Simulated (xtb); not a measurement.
xtb input:

```bash
xtb mol.xyz --gfn 2 --sp --chrg -1 --uhf 1
```
mol.xyz:
```
3

Si     0.84394891    -0.21137922     0.63542957
H      2.06906816    -0.58134986    -0.13098070
Cl    -0.81672664     0.20827406    -0.51559020
```

Question: Which total energy does the run end on?

Answer: -6.89771 Eh (GFN2-xTB).
